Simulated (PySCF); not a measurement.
## Dipole moment and polarisability of AlMe2(dmp)

Compound: AlMe2(dmp), C7H18AlN.
Geometry (PBE0-D3(BJ)/def2-SVP, Å), atoms numbered from 1 in this order:
```xyz
27
C7H18AlN angstrom
Al     0.773    0.754    0.499
C      0.491    0.695    2.463
H     -0.573    0.726    2.761
H      0.962    1.578    2.931
H      0.945   -0.187    2.947
C      2.611    0.342   -0.119
H      2.751    0.399   -1.212
H      2.947   -0.659    0.205
H      3.327    1.056    0.326
C     -0.415    2.029   -0.500
C     -1.465    1.184   -1.237
C     -1.704   -0.132   -0.506
N     -0.425   -0.828   -0.236
C     -0.605   -1.909    0.732
C      0.159   -1.358   -1.470
H     -0.915    2.683    0.237
H      0.100    2.705   -1.202
H     -1.138    0.972   -2.269
H     -2.442    1.689   -1.344
H     -2.163    0.074    0.474
H     -2.387   -0.810   -1.054
H      0.367   -2.370    0.956
H     -1.285   -2.687    0.338
H     -1.019   -1.507    1.666
H      0.356   -0.545   -2.179
H     -0.522   -2.089   -1.943
H      1.115   -1.847   -1.244
```

Level: CAM-B3LYP/def2-SVPD (PySCF), static field, nuclei fixed, core orbitals frozen in the response. The polarisability tensor in these axes (au):

```
x   118.74   0.23   3.72
y     0.23 115.03   0.83
z     3.72   0.83 116.03
```

Task: Diagonalise the tensor; give its mean and Δα, where Δα² is half the sum of the squared differences of the eigenvalues.

Result: Principal values 113.25, 115.13 and 121.41 au; mean 116.60 au = 17.28 Å³ = 19.22 × 10⁻⁴⁰ C²·m²/J; Δα = 7.40 au (6 % of the mean).

Task: What is the dipole moment, and where does it point?

Result: (-2.29, -3.01, -1.58) D, 4.10 D in size, pointing from the negative to the positive side. Measured along this direction, the outermost atoms are H4 and H9 at the negative end and H26 and H23 at the positive end.

Task: What molar refraction does this α imply?

Result: Lorentz–Lorenz: R = (4π/3)N_A α = 2.5225 cm³/(mol·Å³) × 17.28 Å³ = 43.6 cm³/mol, in the limit of long wavelengths.

Task: Along which axes do the principal values lie, and how far do the nuclei extend along each?

Result: Largest value along (0.81, 0.10, 0.58), where the nuclei span 5.62 Å; middle along (-0.26, 0.95, 0.19), 5.10 Å; least along (-0.53, -0.30, 0.79), 4.85 Å. The response follows the extents in order.

Task: What depolarisation ratio follows for Rayleigh scattering of linearly polarised light, taking the static tensor?

Result: ρ = 3Δα²/(45ᾱ² + 4Δα²) = 164.4/(611771 + 219.2) = 0.000269.

Task: What would n − 1 = 2πNα be for an ideal gas of these molecules at 350 K and 1 atm, electronic part alone?

Result: N = p/kT = 2.0968 × 10¹⁹ cm⁻³, so n − 1 = 2π × N × 17.28 × 10⁻²⁴ cm³ = 2276 × 10⁻⁶ at long wavelengths.

Task: Sum over states: ᾱ = Σ f/ω², ω in Eh. What share falls to these 15 lowest TDDFT singlets (eV, f)? 6.20, 0.0245; 6.43, 0.0681; 6.74, 0.0571; 7.07, 0.0022; 7.13, 0.0086; 7.26, 0.0031; 7.37, 0.0092; 7.57, 0.0023; 7.66, 0.0132; 7.79, 0.0366; 7.81, 0.0520; 7.91, 0.0088; 7.97, 0.0123; 8.04, 0.0201; 8.14, 0.0167.

Result: They add up to 4.89 au, 4.2 % of the 116.60 au; the largest single term is 1.22 au, from the state at 6.43 eV. Terms in order: 0.47, 1.22, 0.93, 0.03, 0.12, 0.04, 0.13, 0.03, 0.17, 0.45, 0.63, 0.10, 0.14, 0.23, 0.19 au. Higher excitations give the rest. The strengths listed sum to 0.335.

Geometry: PBE0-D3(BJ)/def2-SVP, one conformer, isolated molecule.

Run time: the TDDFT CAM-B3LYP/def2-SVPD run behind this (27 atoms in its input) took 3.6 min of wall time on one thread of Arm Neoverse V1, with a peak memory of 1.9 GiB. The host was shared, so the time is rough.
